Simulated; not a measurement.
CH₄FInO₂, SMILES `C[O][In]([OH])[F]`, one more setting.

```yaml
crystal:
  periodic: [false, false, false]
  atoms:
    - {symbol: C, position_ang: [-0.713165, 0.107745, 1.570870]}
    - {symbol: O, position_ang: [-0.087301, 0.996267, 0.670552]}
    - {symbol: In, position_ang: [0.589326, 0.401894, -1.066276]}
    - {symbol: O, position_ang: [0.531703, -1.422672, -1.801509]}
    - {symbol: F, position_ang: [1.416904, 1.736412, -2.208629]}
    - {symbol: H, position_ang: [-1.637305, -0.322123, 1.166263]}
    - {symbol: H, position_ang: [-0.059496, -0.718071, 1.876242]}
    - {symbol: H, position_ang: [-0.973302, 0.678076, 2.467482]}
    - {symbol: H, position_ang: [0.932647, -1.457528, -2.674995]}
basis:
  gaussian: {orbitals: def2-mTZVP}
total_charge: 1
magnetization: {spin_polarized: true, initial_magnetization: 1}
hamiltonian: {xc: {name: wB97X-V}, pseudopotentials: {relativity: none}}
accuracy: high
output: {forces: true}
```

```sh
$ dft run in.yaml --threads 4 --pin off --events-out ev --progress --plain --max-ram 10444MiB
```

Shortened log:

```
Functional definition: wB97X-V
2735 factors; integrals over basis functions are off by at most 1.7e-8 eV
513 factors; integrals over basis functions are off by at most 1.8e-9 eV
mean field evaluation 1: about -13061.0834 eV, gradient 7.0e1 eV
mean field evaluation 2: about -13041.0246 eV, gradient 1.0e2 eV
mean field evaluation 4: about -13076.9312 eV, gradient 5.5e0 eV
mean field evaluation 8: about -13077.2319 eV, gradient 9.7e-1 eV
mean field evaluation 16: about -13077.2750 eV, gradient 2.4e-2 eV
mean field evaluation 32: about -13077.2751 eV, gradient 6.3e-4 eV
mean field -13077.27514055 eV, -480.5809973197 hartree, gradient 5.4e-8 eV, S^2 0.754965; 2 other end points of the search recorded, 0 dependent functions left out
reference -13077.27514021 eV, -480.5809973074 hartree; 28, 27 occupied and 106, 107 virtual orbitals, 2735 factors
Total energy: -13077.27514021 eV, -480.5809973074 hartree
Atom 0 at    -0.713165     0.107745     1.570870 Å, force    -0.037889     1.716272     1.264047 eV/Å
Atom 1 at    -0.087301     0.996267     0.670552 Å, force    -1.437334    -0.280874     2.850989 eV/Å
Atom 2 at     0.589326     0.401894    -1.066276 Å, force     1.719296    -1.064439    -4.176428 eV/Å
Atom 3 at     0.531703    -1.422672    -1.801509 Å, force    -0.432252     0.397193     1.111617 eV/Å
Atom 4 at     1.416904     1.736412    -2.208629 Å, force    -0.301912    -0.086104     0.602354 eV/Å
Atom 5 at    -1.637305    -0.322123     1.166263 Å, force    -0.052756    -0.300181    -0.635269 eV/Å
Atom 6 at    -0.059496    -0.718071     1.876242 Å, force     0.328719    -0.405123    -0.484201 eV/Å
Atom 7 at    -0.973302     0.678076     2.467482 Å, force     0.009749    -0.018680    -0.113801 eV/Å
Atom 8 at     0.932647    -1.457528    -2.674995 Å, force     0.204380     0.041936    -0.419308 eV/Å
Dipole moment:    -0.744495    -0.354908     1.410069 e Å
```

Run time 2 min (4 threads of an Arm Neoverse V1 on a shared host); peak host memory 1.4 GiB.
